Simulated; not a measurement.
C2H6BeO⁺, that is BeMe(OMe) with one electron fewer, relaxed as a doublet with UKS r2SCAN-D4/def2-TZVP, starting from the r2SCAN-D4/def2-TZVP geometry of the neutral singlet. Force threshold 0.02 eV/Å.

Start:

```xyz
10

Be    0.3562   -0.0642   -0.4348
C     1.4225   -0.2520   -1.7299
H     1.6948   -1.3001   -1.8902
H     2.3571    0.2967   -1.5758
H     0.9953    0.1103   -2.6704
O    -0.5207    0.0915    0.6306
C    -1.3923    0.2467    1.6933
H    -1.4642   -0.6787    2.2762
H    -2.3967    0.5045    1.3384
H    -1.0521    1.0453    2.3624
```

```json
{"step": "1", "energy (eV)": "-4610.5975", "largest force component (eV/Å)": "1.977", "SCF passes": "82"}
{"step": "2", "energy (eV)": "-4610.8502", "largest force component (eV/Å)": "0.994", "SCF passes": "33"}
{"step": "3", "energy (eV)": "-4610.9389", "largest force component (eV/Å)": "0.955", "SCF passes": "30"}
{"step": "4", "energy (eV)": "-4610.9586", "largest force component (eV/Å)": "0.818", "SCF passes": "31"}
{"step": "5", "energy (eV)": "-4610.9767", "largest force component (eV/Å)": "0.097", "SCF passes": "30"}
{"step": "6", "energy (eV)": "-4610.9774", "largest force component (eV/Å)": "0.035", "SCF passes": "27"}
{"step": "7", "energy (eV)": "-4610.9775", "largest force component (eV/Å)": "0.049", "SCF passes": "30"}
{"step": "8", "energy (eV)": "-4610.9779", "largest force component (eV/Å)": "0.038", "SCF passes": "28"}
{"step": "9", "energy (eV)": "-4610.9782", "largest force component (eV/Å)": "0.038", "SCF passes": "28"}
{"step": "10", "energy (eV)": "-4610.9785", "largest force component (eV/Å)": "0.080", "SCF passes": "28"}
{"step": "11", "energy (eV)": "-4610.9790", "largest force component (eV/Å)": "0.067", "SCF passes": "27"}
{"step": "12", "energy (eV)": "-4610.9803", "largest force component (eV/Å)": "0.031", "SCF passes": "28"}
{"step": "13", "energy (eV)": "-4610.9810", "largest force component (eV/Å)": "0.046", "SCF passes": "28"}
{"step": "14", "energy (eV)": "-4610.9817", "largest force component (eV/Å)": "0.046", "SCF passes": "29"}
{"step": "15", "energy (eV)": "-4610.9819", "largest force component (eV/Å)": "0.056", "SCF passes": "28"}
{"step": "16", "energy (eV)": "-4610.9821", "largest force component (eV/Å)": "0.052", "SCF passes": "27"}
{"step": "17", "energy (eV)": "-4610.9823", "largest force component (eV/Å)": "0.040", "SCF passes": "28"}
{"step": "18", "energy (eV)": "-4610.9824", "largest force component (eV/Å)": "0.016", "SCF passes": "26"}
```

Force components are those of the run's own axes.

End:

```xyz
10

Be    0.623    0.146   -0.274
C     1.390   -0.320   -1.828
H     1.484   -1.401   -1.875
H     2.261    0.228   -1.410
H     0.848    0.173   -2.630
O    -0.334    0.228    0.709
C    -1.368    0.218    1.640
H    -1.405   -0.741    2.157
H    -2.315    0.448    1.143
H    -1.183    1.022    2.369
```

By distances, no bond broke or formed. The bond that changes most is Be1–C2, from 1.69 to 1.79 Å (atoms count from 1).

No frequencies were taken in this run, so the end may be a saddle point.

It took 46 s on 4 threads of Arm Neoverse V1 on a shared host.
